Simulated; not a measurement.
Reactions of `[CH3][GeH2][C]#N`.

Calculated with an electronic-structure code (gas phase, PBE0-D4/def2-TZVP geometries, no zero-point term in ΔE). CCSD(T)/CBS is the MP2 limit (def2-TZVPP, def2-QZVPP) plus CCSD(T) − MP2 in def2-TZVPP, frozen cores. This one scheme is used for every species. DFT in def2-TZVPP. B3LYP here is the variant with VWN-RPA as its local correlation; programs differ in this. For Ga, Ge, Mg outer-core shells are correlated without core-valence functions, which leaves a few kJ/mol of doubt a bond. Scalar relativity is left out up to krypton. Each species was taken in one conformer, which may not be the lowest.

| reaction | CCSD(T)/CBS(def2) (kJ/mol) |
| --- | --- |
| `[CH3][GeH2][C]#N` + `[BH2][GaH][O]CC` → `[BH2][GaH][GeH2][CH3]` + `CCOC#N` | 133 |
| `[CH3][GeH2][C]#N` + `CO[SiH2]F` → `CO[SiH](F)C#N` + `[CH3][GeH3]` | -11 |
| `[CH3][GeH2][C]#N` + `[OH][Mg][SH]` → `C[O][Mg][SH]` + `N#[C][GeH3]` | ? |
| `[CH3][GeH2][C]#N` + `[CH3][Al]([NH2])[Cl]` → `C[NH][Al]([CH3])[Cl]` + `N#[C][GeH3]` | 83 |
| `[CH3][GeH2][C]#N` + `C#CO[SiH3]` → `C#C[O][GeH2][CH3]` + `N#C[SiH3]` | 31 |

(1) Fill in the missing values. (Estimate.)

Largest T1 diagnostic: 0.014, for `[BH2][GaH][O]CC`.

Answers

(1) Computed: `[CH3][GeH2][C]#N` + `[OH][Mg][SH]` → `C[O][Mg][SH]` + `N#[C][GeH3]`: +97.3 kJ/mol.

Wall times of runs on species here: PBE0-D4/def2-TZVP vibrational analysis (13 runs), 17 s to 4.5 min each. They ran on 2 to 4 threads of various AMD EPYC and Arm Neoverse processors (where recorded), plus one NVIDIA H100 GPU for one of the runs. Some shared hosts and GPUs; development build.
